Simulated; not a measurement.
C6H7, charge +1, singlet, at a GFN2-xTB geometry (a state made from the parent by changing its charge). Base run: CCSD(T)/STO-3G.

Here is a job for the program.
Input:
```yaml
crystal:
  periodic: [false, false, false]
  atoms:
    - {symbol: C, position_ang: [-0.01515903, -1.21919119, -0.24620081]}
    - {symbol: C, position_ang: [1.22176268, -0.94216196, -0.24474904]}
    - {symbol: C, position_ang: [1.29338382, 0.57718316, -0.19479890]}
    - {symbol: C, position_ang: [0.24647538, 1.28980862, 0.18217952]}
    - {symbol: C, position_ang: [-1.07919537, 0.70105320, 0.52124576]}
    - {symbol: C, position_ang: [-1.31864262, -0.71740437, -0.14373502]}
    - {symbol: H, position_ang: [2.13142724, -1.50738160, -0.28876970]}
    - {symbol: H, position_ang: [2.26012098, 0.96916819, -0.46559405]}
    - {symbol: H, position_ang: [0.34344149, 2.35908445, 0.32018135]}
    - {symbol: H, position_ang: [-1.89358271, 1.33284049, 0.16184182]}
    - {symbol: H, position_ang: [-1.16426677, 0.65055858, 1.61181948]}
    - {symbol: H, position_ang: [-1.81210227, -0.65192459, -1.11806823]}
    - {symbol: H, position_ang: [-1.95678691, -1.28807024, 0.53494007]}
basis:
  gaussian:
    orbitals: STO-3G
total_charge: 1
magnetization: {spin_polarized: false}
correlation: {method: ccsd_t}
```

The base run was repeated with changes; each row names its change, and settings that it needs were set with it.

| change | ΔE vs base (kcal/mol) | MP2 correlation (Eh) | CC correlation without the perturbative part (Eh) | basis functions |
|---|---|---|---|---|
| base | 0.000 | -0.33655 | -0.41658 | 37 |
| electrons = all | (withheld) | (withheld) | (withheld) | 37 |
| method = bccd_t | 0.108 | -0.33655 | -0.41575 | 37 |
| diis_vectors = 4 | -0.001 | -0.33655 | -0.41658 | 37 |
| reference functional = pbe0 | (withheld) | - | (withheld) | 37 |
| method = rpa | 18.18 | - | - | 37 |
| lower_state_search = off | 0.000 | -0.33655 | -0.41658 | 37 |
| method = mp2 | (withheld) | -0.33655 | - | 37 |
| diis_vectors = 2 | 0.000 | -0.33655 | -0.41658 | 37 |
| method = bccd | 5.55 | -0.33655 | -0.41575 | 37 |

Q: Complete the blanks.

A: 
- electrons = all, ΔE vs base (kcal/mol): -1.60
- electrons = all, MP2 correlation (Eh): -0.33941
- electrons = all, CC correlation without the perturbative part (Eh): -0.41907
- reference functional = pbe0, ΔE vs base (kcal/mol): 1.10
- reference functional = pbe0, CC correlation without the perturbative part (Eh): -0.42822
- method = mp2, ΔE vs base (kcal/mol): 55.24
